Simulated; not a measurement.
Consider the formal exchange of groups at a Te–B bond: `OB[TeH]` + `CCF` → `CC(F)[TeH]` + `BO`.

Program: an electronic-structure code. Geometries: PBE0-D4/def2-TZVP. ΔE: electronic, gas phase. CCSD(T)/CBS is the MP2 limit (def2-TZVPP, def2-QZVPP) plus CCSD(T) − MP2 in def2-TZVPP, frozen cores. This one scheme is used for every species. Functionals use def2-TZVPP. B3LYP here is the variant with VWN-RPA as its local correlation; programs differ in this. def2 core potentials past Kr. For Te outer-core shells are correlated without core-valence functions, which leaves a few kJ/mol of doubt a bond. Each species was taken in one conformer, which may not be the lowest.

CCSD(T)/CBS gives +0.98 eV.

(1) Another level gave +1.05 eV. Which?
A. r2SCAN/def2-TZVPP
B. B3LYP-D4/def2-TZVPP
C. BLYP-D4/def2-TZVPP
D. B3LYP/def2-TZVPP

(2) What do rigid-rotor, harmonic-oscillator terms from PBE0-D4/def2-TZVP frequencies (298.15 K, 1 bar) make of the CCSD(T)/CBS value? (Best estimate.)

Largest T1 diagnostic among the species: 0.014.

## Answers

(1) A. r2SCAN 1.05, B3LYP 1.00, BLYP-D4 0.91, B3LYP-D4 0.96 eV.

(2) The calculation gave: ΔZPE = -0.09 eV, ΔH = +0.91 eV, ΔS = 5 J/(mol·K), ΔG = +0.89 eV.

From PBE to PBE0 (25 % exact exchange), in def2-TZVPP and without D4, ΔE moves by +0.04 eV. Leaving LDA and LC-ωPBE aside and taking each functional with its dispersion term where it has one, the values, not all of them listed here, spread over 0.17 eV, from BLYP-D4 to r2SCAN0-D4. At CCSD(T), def2-SVP lies +0.08 eV from the extrapolated value and def2-TZVPP +0.02 eV.

CCSD(T)/CBS has its own doubt, a few kJ/mol and more with outer-core shells, so smaller differences from it don't rank the levels.

Wall-clock times of runs on species here (5 to 9 atoms): BLYP-D4/def2-TZVPP single point (4 runs), 0.65 to 7.5 s each; CCSD(T)/def2-SVP single point (4 runs), 0.3 to 8 s each; PBE0-D4/def2-TZVP relaxation (4 runs), 3.9 to 80 s each; PBE0-D4/def2-TZVP vibrational analysis (4 runs), 13 s to 2.1 min each. They ran on 2 to 4 threads of Intel Xeon at 2.5 GHz or virtual AMD Turin (where recorded). Some hosts were shared, and the program was a development build.
